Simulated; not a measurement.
`[SiH3][SiH]1CBC1` + `[CH3][GeH]([F])[F]` → `B1C[SiH2]C1` + `[CH3][Ge]([F])([F])[SiH3]`  (redistribution)

Computed with an electronic-structure code on PBE0-D4/def2-TZVP structures; ΔE is electronic, products minus reactants. CCSD(T)/CBS is the MP2 limit (def2-TZVPP, def2-QZVPP) plus CCSD(T) − MP2 in def2-TZVPP, frozen cores. DFT in def2-TZVPP. B3LYP here is the variant with VWN-RPA as its local correlation; programs differ in this. For Ge outer-core shells are correlated without core-valence functions, which leaves a few kJ/mol of doubt a bond. Scalar relativity is left out up to krypton.

(1) Is it downhill or uphill in electronic energy at CCSD(T)/CBS, and by how much? (Best estimate.)

(2) What do these levels give: r2SCAN-D4, ωB97M-V, PBE0, B3LYP, CCSD/def2-TZVPP, CCSD(T)/def2-TZVPP? (An estimate is asked.)

Largest T1 diagnostic among the species: 0.013.

Answers

(1) The program gave: Downhill: ΔE = -10.1 kJ/mol.

(2) The calculation gave: r2SCAN-D4 -9.9, ωB97M-V -13.5, PBE0 -9.2, B3LYP -15.9, CCSD/def2-TZVPP -9.7, CCSD(T)/def2-TZVPP -8.3 kJ/mol.

In def2-TZVPP, CCSD(T) changes the Hartree–Fock value by +5.7 kJ/mol (the triples alone add +1.4 kJ/mol) and MP2 changes it by +6.0 kJ/mol.

Wall times of runs on species here (8 to 14 atoms): PBE0-D4/def2-TZVPP single point (4 runs), 4 to 6 s each on 2 to 4 threads; CCSD(T)/def2-TZVPP single point (4 runs), 4.6 s to 17 min each on 2 to 4 threads, plus one NVIDIA H100 GPU for one of the runs. They ran on AMD EPYC 7R13 or Arm Neoverse V1 (where recorded). Some hosts and some GPUs were shared, and the program was a development build.
